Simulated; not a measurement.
Question: Coulomb parameter of the 5f shell of the curium ion Cm3+ in the model configuration [Rn] 5f5 6d2, as a second difference U = [E(n + 0.5) + E(n - 0.5) - 2 E(n)] / (0.5)^2 with all orbitals relaxed. "Bare": the charge of the atom changes with n. "Screened": the 6d shell takes up the change at fixed total charge, which measures U(5f,5f) + U(6d,6d) - 2 U(5f,6d). Method: Dirac Kohn-Sham, PBE, spin-unpolarised, spherical densities, point nucleus; open shells are shared between the two j in proportion to 2j + 1; computed with a radial shooting solver on a logarithmic mesh with Libxc functionals. Estimate both.

Answer: U(bare) = 15.299 eV, U(screened by 6d) = 2.928 eV.

Cost: 5 timed runs behind this needed 0.2 to 0.22 s of wall time each (median 0.21 s), on one thread (processor not recorded).
